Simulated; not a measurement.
## What each rung costs, and what it gives

Saddle point of CH2BrClF (charge -1), singlet ([CH₂ClF ([F][CH2][Cl]) + Br]⁻ → [CH₂BrF ([F][CH2][Br]) + Cl]⁻; bonds formed: C2–Br4; bonds broken: Cl1–C2), PBE0-D4/def2-TZVPD structure:

```xyz
6
angstrom
Cl -1.0394 -2.1062 0.4145
C -0.0097 0.0130 -0.0670
F -0.2995 0.0641 -1.3411
Br 1.1967 2.1319 0.1608
H 0.8921 -0.4942 0.2130
H -0.7403 0.3915 0.6198
```

Barriers are electronic and count from the start structure reached by relaxing down the imaginary mode.

Basis: as named in each row; cores frozen in the correlated methods. Filled d shells of the heavier atoms are correlated. The def2 sets are not built for correlating such inner shells, so the correlated values are less sure here. B3LYP uses VWN-RPA correlation. Extrapolation: Hartree–Fock as exp(−7.88 √X), correlation as X^−2.97.

Times are rough, for one single point on 4 threads of a shared host (Oxide Virtual Turin-like).

The estimate by CCSD(T) at an estimated basis limit (MP2 extrapolated from triple and quadruple zeta, plus CCSD(T) − MP2 in triple zeta) is 80.5 kJ/mol.

```tsv
method	basis	time (s)	barrier (kJ/mol)	method less estimate
HF	STO-3G	under 1	38.4	-42.1
PBE-D4	STO-3G	under 1	-99.3	-179.8
SPW92	def2-SVP	under 1	43.5	-37.0
PBE-D4	def2-SVP	under 1	43.1	-37.4
B3LYP-D4	6-31G	under 1	23.5	-57.0
PBE0-D4	def2-SVP	1	64.8	-15.7
SPW92	def2-TZVPPD	1	45.4	-35.1
PBE-D4	def2-TZVPPD	2	46.8	-33.7
BLYP-D4	def2-TZVPPD	2	39.3	-41.2
CCSD(T)	def2-SVP	3	100.3	19.8
B3LYP-D4	def2-TZVPPD	3	57.4	-23.1
BHLYP-D4	def2-TZVPPD	3	77.6	-2.9
wB97M-V	def2-SVP	3	79.1	-1.4
r2SCAN-D4	def2-TZVPPD	3	51.1	-29.4
CAM-B3LYP-D4	def2-TZVPPD	3	75.8	-4.7
PBE0-D4	def2-TZVPPD	3	67.4	-13.1
RPA on PBE	def2-TZVPPD	4	70.7	-9.8
r2SCAN0-D4	def2-TZVPPD	4	68.2	-12.3
B2PLYP	def2-TZVPPD	6	68.5	-12.0
wB97X-V	def2-TZVPPD	6	85.6	5.1
PBE-QIDH	def2-TZVPPD	6	82.1	1.6
B97M-V	def2-TZVPPD	6	61.2	-19.3
wB97M-V	def2-TZVPPD	6	78.9	-1.6
MP2	def2-QZVPPD	15	84.9	4.4
CCSD(T)	def2-TZVPPD	35	80.7	0.2
```

All methods are single points on the PBE0-D4 structures; a negative value means that the method puts the saddle structure below the start.

The T1 diagnostic stays at or below 0.015.

Labels in which every atom is bracketed show which atoms are joined, not bond orders.
